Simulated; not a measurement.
Consider the ligand exchange at a B–O bond: `CBOC=O` + `OC=[Se]` → `CBOC=[Se]` + `O=CO`.

Computed with an electronic-structure code on PBE0-D4/def2-TZVP structures; ΔE is electronic, products minus reactants. CBS: MP2 limit from def2 TZ/QZ plus the TZ coupled-cluster correction, frozen cores. This one scheme is used for every species. Functionals use def2-TZVPP. For Se outer-core shells are correlated without core-valence functions, which leaves a few kJ/mol of doubt a bond. Scalar relativity is left out up to krypton. Each species was taken in one conformer, which may not be the lowest.

`CBOC=O`:

```xyz
10

C    -0.901    1.371    0.448
B     0.212    0.313    0.230
O    -0.038   -0.733   -0.638
C     0.779   -1.806   -0.750
O     1.488   -2.224    0.107
H    -1.161    1.404    1.513
H    -1.809    1.189   -0.129
H    -0.523    2.373    0.217
H     1.288    0.372    0.747
H     0.664   -2.260   -1.745
```

`OC=[Se]`:

```xyz
5

O     0.937   -0.096   -0.389
C    -0.250    0.133    0.156
Se   -0.662    1.600    1.022
H     0.949   -0.962   -0.816
H    -0.973   -0.675    0.027
```

`CBOC=[Se]`:

```xyz
10

C    -0.519   -1.234    0.271
B     0.143   -0.430   -0.878
O     0.332    0.940   -0.867
C     0.401    1.791    0.143
Se    1.178    1.537    1.698
H     0.256   -1.842    0.755
H    -0.993   -0.634    1.048
H    -1.241   -1.945   -0.142
H     0.485   -0.933   -1.908
H    -0.042    2.751   -0.121
```

`O=CO`:

```xyz
5

O     0.419    0.805   -0.979
C     0.274    0.301    0.093
O    -0.523   -0.738    0.352
H     0.776    0.623    1.016
H    -0.946   -0.992   -0.482
```

```tsv
level	ΔE (kJ/mol)
PBE0-D4	-14.7
MP2/def2-TZVPP	-16.4
SCS-MP2/def2-TZVPP	-13.6
CCSD(T)/def2-TZVPP	-14.7
```

What does CCSD(T)/CBS give? (Estimate.)

Computed: -15.0 kJ/mol. The listed levels differ from it by 0.3, -1.4, 1.4, 0.3 kJ/mol.

Largest T1 diagnostic among the species: 0.017.

The D4 term adds −5.7 kJ/mol with B3LYP and −3.1 kJ/mol with PBE0; it sums over pairs of atoms, weighted by their polarisabilities, and B3LYP, whose exchange is more repulsive, gets the larger term. In def2-TZVPP, CCSD(T) changes the Hartree–Fock value by −7.0 kJ/mol (the triples alone add −1.7 kJ/mol) and MP2 changes it by −8.7 kJ/mol.

B3LYP here is the variant with VWN-RPA as its local correlation; programs differ in this.

CCSD(T)/CBS has its own doubt, a few kJ/mol and more with outer-core shells, so smaller differences from it don't rank the levels.

Wall times of runs on species here (5 to 10 atoms): PBE0-D4/def2-TZVPP single point (4 runs), 1.6 to 3.2 s each on 2 to 4 threads; PBE0-D4/def2-TZVP relaxation (4 runs), 11 to 38 s each on 2 to 4 threads; PBE0-D4/def2-TZVP vibrational analysis (3 runs), 39 s to 1.9 min each on 2 threads; CCSD(T)/def2-TZVPP single point (4 runs), 11 s to 2.2 min each on 2 to 4 threads. They ran on various AMD EPYC, Arm Neoverse and Intel Xeon processors. The hosts were shared with other jobs. The program was a development build.
